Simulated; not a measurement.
C13H30Si13, a nanocrystal cut from zinc blende SiC (hydrogen-capped). Total charge 0; triplet. Geometry PBE-D4/def2-SVP, that of the neutral singlet; atoms count from 1.

```xyz
56

Si    0.556   -2.313    0.044
Si   -2.550   -2.061    0.028
Si   -1.039   -2.658    2.704
Si    0.728   -0.124    2.262
Si   -2.378    0.135    2.253
Si   -0.939   -1.724   -2.626
Si    2.181   -1.985   -2.600
Si    2.338    0.213   -0.391
Si    0.847    0.810   -3.062
Si   -0.759    0.466   -0.402
Si   -0.596    2.663    1.818
Si    1.019    3.001   -0.843
Si    2.523    2.393    1.835
C    -1.062   -2.936    0.828
C     0.556   -2.598   -1.837
C    -2.540   -2.365   -1.842
C     0.727   -0.447    0.385
C    -2.360   -0.204    0.384
C    -0.894   -0.790    3.002
C     0.895    1.748    2.565
C    -2.199    1.994    2.574
C    -0.745    0.133   -2.277
C     2.302   -0.122   -2.264
C     2.473    2.078   -0.035
C     1.006    2.664   -2.707
C    -0.574    2.330   -0.052
H     1.726   -3.045    0.661
H    -3.834   -2.575    0.637
H     0.128   -3.384    3.330
H    -2.302   -3.195    3.332
H     1.898   -0.840    2.895
H    -3.663   -0.382    2.859
H    -0.948   -1.971   -4.117
H     3.356   -2.708   -1.988
H     2.201   -2.255   -4.086
H     3.520   -0.500    0.222
H     0.835    0.559   -4.553
H    -0.470    4.146    2.079
H     1.141    4.483   -0.577
H     3.699    1.680    2.458
H     2.679    3.868    2.117
H    -1.141   -4.030    0.632
H     0.468   -3.694   -2.020
H    -2.648   -3.453   -2.046
H    -3.413   -1.857   -2.307
H    -3.219    0.333   -0.081
H    -0.874   -0.606    4.100
H     0.907    1.919    3.666
H    -2.207    2.188    3.669
H    -3.070    2.533    2.141
H    -1.614    0.669   -2.725
H     3.254    0.257   -2.701
H     3.425    2.446   -0.483
H     1.941    3.055   -3.165
H     0.159    3.208   -3.179
H    -1.444    2.852   -0.514
```

Single mean-field runs in def2-SVP are fitted with def2-universal-jkfit. At PBE0-D4/def2-SVP a singlet of charge 0 lies 5.90 eV below the triplet at the same geometry.

Estimate the Mulliken populations of the heavy atoms from the PBE0/def2-SVP orbitals of the program.


| atom | charge (e) | spin (α − β) |
| --- | --- | --- |
| Si1 | 0.54 | 0.17 |
| Si2 | 0.50 | 0.07 |
| Si3 | 0.43 | 0.07 |
| Si4 | 0.51 | 0.17 |
| Si5 | 0.46 | 0.07 |
| Si6 | 0.50 | 0.07 |
| Si7 | 0.43 | 0.07 |
| Si8 | 0.51 | 0.17 |
| Si9 | 0.46 | 0.07 |
| Si10 | 0.42 | 0.26 |
| Si11 | 0.49 | 0.06 |
| Si12 | 0.49 | 0.06 |
| Si13 | 0.48 | 0.03 |
| C14 | -0.63 | 0.02 |
| C15 | -0.63 | 0.02 |
| C16 | -0.42 | 0.02 |
| C17 | -0.75 | 0.05 |
| C18 | -0.53 | 0.09 |
| C19 | -0.61 | 0.02 |
| C20 | -0.64 | -0.02 |
| C21 | -0.42 | 0.00 |
| C22 | -0.53 | 0.09 |
| C23 | -0.61 | 0.02 |
| C24 | -0.64 | -0.02 |
| C25 | -0.42 | 0.00 |
| C26 | -0.54 | 0.01 |
Mulliken values depend strongly on the basis.

Where does the spin sit?

Summed by element: Si 1.36, C 0.30, H 0.35, of 2 unpaired in all. Largest on single atoms: Si10 0.26, Si4 0.17, Si8 0.17.

And the Mayer bond orders between heavy atoms (over 0.3)?

Si1–C14 0.86 (1.90 Å); Si1–C15 0.85 (1.90 Å); Si1–C17 0.89 (1.91 Å); Si2–C14 0.93 (1.90 Å); Si2–C16 0.94 (1.89 Å); Si2–C18 0.92 (1.90 Å); Si3–C14 0.91 (1.90 Å); Si3–C19 0.91 (1.90 Å); Si4–C17 0.84 (1.91 Å); Si4–C19 0.84 (1.90 Å); Si4–C20 0.93 (1.90 Å); Si5–C18 0.91 (1.90 Å); Si5–C19 0.92 (1.90 Å); Si5–C21 0.98 (1.89 Å); Si6–C15 0.93 (1.90 Å); Si6–C16 0.94 (1.89 Å); Si6–C22 0.92 (1.90 Å); Si7–C15 0.91 (1.90 Å); Si7–C23 0.91 (1.90 Å); Si8–C17 0.85 (1.91 Å); Si8–C23 0.84 (1.90 Å); Si8–C24 0.93 (1.90 Å); Si9–C22 0.91 (1.90 Å); Si9–C23 0.92 (1.90 Å); Si9–C25 0.98 (1.89 Å); Si10–C17 0.92 (1.91 Å); Si10–C18 0.85 (1.91 Å); Si10–C22 0.85 (1.91 Å); Si10–C26 0.88 (1.91 Å); Si11–C20 0.94 (1.90 Å); Si11–C21 0.96 (1.89 Å); Si11–C26 0.90 (1.90 Å); Si12–C24 0.94 (1.90 Å); Si12–C25 0.96 (1.89 Å); Si12–C26 0.90 (1.90 Å); Si13–C20 0.92 (1.90 Å); Si13–C24 0.92 (1.90 Å).
